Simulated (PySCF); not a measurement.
**NMR parameters of TiI2Cl2**

TiI2Cl2, Cl2I2Ti, point group C2v.

Geometry:
```json
{"atom": "Ti1", "x (Å)": "-0.057", "y (Å)": "-0.018", "z (Å)": "-0.069"}
{"atom": "I2", "x (Å)": "-0.345", "y (Å)": "-0.092", "z (Å)": "2.442"}
{"atom": "I3", "x (Å)": "2.414", "y (Å)": "-0.026", "z (Å)": "-0.596"}
{"atom": "Cl4", "x (Å)": "-0.955", "y (Å)": "1.761", "z (Å)": "-0.876"}
{"atom": "Cl5", "x (Å)": "-0.982", "y (Å)": "-1.736", "z (Å)": "-0.964"}
```

GIAO calculations in PySCF on the PBE0-D3(BJ)/def2-SVP structure: isolated species, scalar relativity only through the core potential, equivalent atoms averaged; basis pcSseg-1 (pcSseg-2 on Ti, def2-TZVP on I).

Problem. Give the isotropic shieldings (ppm) with B3LYP, PBE, PBE0.

Solution. 
| atoms | environment | B3LYP | PBE | PBE0 |
| --- | --- | --- | --- | --- |
| Ti1 | Ti bonded to 2 Cl, 2 I | -1631 | -1495 | -1556 |
| Cl4/Cl5 | chlorine bonded to Ti | -13 | 20 | 13 |
| HOMO–LUMO gap (eV) | – | 3.87 | 2.50 | 4.29 |

Problem. And the chemical shifts, against references computed in the same way?

Solution. 
| atoms | nucleus, reference | B3LYP | PBE | PBE0 |
| --- | --- | --- | --- | --- |
| Ti1 | ⁴⁹Ti, TiCl4 | 630 | 508 | 616 |
| Cl4/Cl5 | ³⁵Cl, HCl | 943 | 914 | 930 |

Problem. Which part of the shielding of Ti1 depends on the functional?

Solution. Diamagnetic: B3LYP 1606, PBE 1607, PBE0 1605 ppm; paramagnetic: B3LYP -3237, PBE -3102, PBE0 -3161 ppm. The diamagnetic part, set mainly by inner electrons, hardly moves; the paramagnetic part goes with low-lying magnetically allowed excitations and carries the spread.

I is described by an effective core potential, so it has no shielding of its own here; spin–orbit effects on the atoms bonded to it, which can be large, are absent, and the values of these neighbours are rough.

Timing: 3 timed runs behind this (inputs of 5 atoms) took 42 to 55 s of wall time each, on one thread of Arm Neoverse V2. The hosts were shared with other jobs, which can slow a run.
